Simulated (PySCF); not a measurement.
Species: AlAsH8OSi.
SMILES with atom numbers: `[SiH3:1][O:2][AlH2-:3][AsH3+:4]` (hydrogens: H5, H6, H7 on Si1; H8, H9 on Al3; H10, H11, H12 on As4)

Structure used (PBE0-D3(BJ)/def2-SVP), in Å, numbered top down from 1:
```
atom  x, y, z in Å
Si1    2.289   -0.085    0.776
O2     1.093   -0.168   -0.335
Al3   -0.145   -0.320   -1.525
As4   -2.155    0.280    0.141
H5     2.813   -1.446    1.115
H6     1.778    0.535    2.043
H7     3.432    0.747    0.286
H8    -0.340    0.898   -2.533
H9    -0.626   -1.794   -1.891
H10   -2.172    1.623    0.833
H11   -3.601    0.274   -0.299
H12   -2.329   -0.570    1.378
```

Jobs on this species (12 atoms, 76 electrons) with PySCF (density fitting). Hardware of each: one thread of an Arm Neoverse V1, on a shared host. The host was shared with other jobs, so the times are rough. Peak memory is the resident size of the whole Python process, interpreter and libraries included.

Problem. Rank these jobs by wall time, shortest first.
A. HF/pcSseg-2; shieldings; 297 basis functions
B. PBE0-D3(BJ)/def2-SVP, grid level 1; geometry optimisation from a GFN2-xTB start shaken at random; 122 basis functions
C. PBE0/6-31G; shieldings, charges and field gradients; 78 basis functions
D. KT2/pcSseg-2; shieldings; 297 basis functions

Solution. C (7.1 s), A (37 s), D (60 s), B (1.9 min).

All jobs:

```tsv
level and settings	work	basis functions	SCF cycles	wall time	peak memory
PBE0/6-31G	shieldings, charges and field gradients	78	10	7.1 s	0.57 GiB
HF/pcSseg-2	shieldings	297	10	37 s	1.2 GiB
B97-2/pcSseg-2	shieldings	297	12	39 s	1.3 GiB
PBE0/pcSseg-2	shieldings	297	12	39 s	1.3 GiB
B97-D/pcSseg-2	shieldings	297	13	57 s	1.2 GiB
OPBE/pcSseg-2	shieldings	297	13	58 s	1.2 GiB
BLYP/pcSseg-2	shieldings	297	13	58 s	1.2 GiB
KT2/pcSseg-2	shieldings	297	14	60 s	1.2 GiB
PBE0-D3(BJ)/def2-SVP, grid level 1	geometry optimisation from a GFN2-xTB start shaken at random	122	94	1.9 min	0.52 GiB
```

Problem. What do all jobs in the table cost together?

Solution. About 7.8 min; the longest takes about 24 % of that, and about 16 times as long as the shortest.
